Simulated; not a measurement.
Basis sets compared for Gd(OMe)3 (C₃H₉GdO₃). Charge 0, multiplicity 8. Geometry r2SCAN-D4/def2-SVP. The program on 4 threads of Arm Neoverse V2 on a shared host; times are rough, and most runs start from earlier orbitals.

```csv
atom,x (Å),y (Å),z (Å)
Gd1,-0.082,0.039,1.126
O2,1.871,0.428,0.673
C3,3.117,0.656,0.116
H4,3.903,0.032,0.589
H5,3.436,1.713,0.225
H6,3.137,0.426,-0.969
O7,-0.649,-1.842,0.571
C8,-0.982,-3.027,-0.060
H9,-1.200,-3.834,0.670
H10,-0.164,-3.399,-0.711
H11,-1.883,-2.923,-0.699
O12,-1.351,1.468,0.406
C13,-2.115,2.364,-0.320
H14,-1.633,3.361,-0.394
H15,-3.113,2.522,0.138
H16,-2.293,2.015,-1.359
```

In the def2 sets Gd takes a core potential; there is no spin–orbit coupling.

| level | functions | energy (Eh) | HOMO (eV) | LUMO (eV) | wall time |
| --- | --- | --- | --- | --- | --- |
| PBE-D4/def2-SVP | 206 | -1110.5057 | -5.04 | -2.15 | 6.5 s |
| PBE0-D4/def2-SVP | 206 | -1110.4333 | -6.60 | -1.40 | 9 s |

(1) Estimate the rows for PBE-D4/def2-TZVP, PBE0-D4/def2-TZVP (with forces).

Results:

(1) 
```
                          level  functions  energy (Eh)  HOMO (eV)  LUMO (eV)  wall time
               PBE-D4/def2-TZVP        332   -1110.9289      -5.34      -2.43       11 s
PBE0-D4/def2-TZVP (with forces)        332   -1110.8465      -6.85      -1.57       29 s
```
